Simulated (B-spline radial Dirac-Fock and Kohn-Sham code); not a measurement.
**Auger decay of the M3 hole in Ac⁺**

System: Ac⁺, [Rn] 7s2.

Input of the calculation (task.json; shells as n, l, electrons):

```json
{"items": [{
  "Z": 89,
  "q": 1,
  "cfg": [[1, 0, 2], [2, 0, 2], [2, 1, 6], [3, 0, 2], [3, 1, 6], [3, 2, 10], [4, 0, 2], [4, 1, 6], [4, 2, 10], [4, 3, 14], [5, 0, 2], [5, 1, 6], [5, 2, 10], [6, 0, 2], [6, 1, 6], [7, 0, 2]],
  "A": 227,
  "rrms": 5.6697,
  "do": ["binding", "quiet", "decay"],
  "holes": ["K", "L1", "L2", "L3", "M1", "M2", "M3", "M4", "M5", "N1", "N2", "N3", "N4", "N5", "N6", "N7"]
}]}
```

Command: `python xray_run.py task.json out`

These are calculated numbers from an atomic code on a B-spline grid; the model is independent-particle radiative and Coulomb Auger rates from relativistic LDA hole-state orbitals, with Dirac-Fock energies. Kinetic energies are configuration averages from the vacuum level; the two-hole energies are estimated from single-hole states.

```
transition  kinetic energy (eV)  width (meV)  share (%)
   M3-M4N6                176.4          203        2.0
   M3-M4N7                183.6          293        2.9
   M3-M5N6                324.9         2610       25.8
   M3-M5N7                335.5         3180       31.4
   M3-M4O3                336.8          127        1.3
   M3-M5O1                381.5          278        2.7
   M3-M5O2                442.8          286        2.8
   M3-M5O3                487.4          316        3.1
   M3-M5O4                580.9          100        1.0
   M3-M5O5                587.8          147        1.5
   M3-M5P1                631.6         54.7        0.5
   M3-M5P2                652.0         48.6        0.5
   M3-M5P3                660.3         51.5        0.5
   M3-N1N3               1668.4         78.5        0.8
   M3-N2N3               1819.2         99.5        1.0
   M3-N3N3               2010.9          127        1.2
   M3-N3N4               2260.2          190        1.9
   M3-N3N5               2298.6          246        2.4
   M3-N2N7               2439.4         63.4        0.6
   M3-N3N6               2623.7          183        1.8
   M3-N3N7               2633.3          209        2.1
   M3-N4N7               2881.3         57.9        0.6
   M3-N6N7               3245.0          213        2.1
   M3-N7N7               3254.6         84.7        0.8
```

Coster-Kronig rates are the weakest part of this model and often come out 1.5 to 2.5 times too large. The listed channels hold 91 % of the non-radiative rate. Summed by principal shells, of 10.1 eV in all: MMN 62.1 %, MNN 17.7 %, MMO 13.7 %, MNO 3.7 %, MMP 1.9 %, MNP 0.4 %.
